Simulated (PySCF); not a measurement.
Radial density of Fm⁹⁸⁺ (fermium, charge +98)

M06, 1s2, closed-shell 1S. Computed with PySCF 2.14 in an even-tempered Gaussian basis (15 s from 400 bohr⁻², ratio 2.2; 7 p from 600 bohr⁻², ratio 2.4; 4 d from 1800 bohr⁻², ratio 2.4; 3 f from 2700 bohr⁻², ratio 2.4; 3 g from 4000 bohr⁻², ratio 2.4), with the non-relativistic Hamiltonian (point nucleus).

| r (bohr) | 4πr²ρ (e/bohr) |
| --- | --- |
| 0.000257 | 0.4979 |
| 0.000432 | 1.360 |
| 0.000727 | 3.629 |
| 0.00122 | 9.300 |
| 0.00206 | 22.28 |
| 0.00346 | 47.63 |
| 0.00582 | 84.09 |
| 0.00978 | 107.7 |
| 0.0165 | 80.59 |
| 0.0277 | 24.40 |
| 0.0466 | 1.613 |
| 0.0783 | 0.008081 |

A non-relativistic calculation at this Z misses sizeable relativistic shifts.
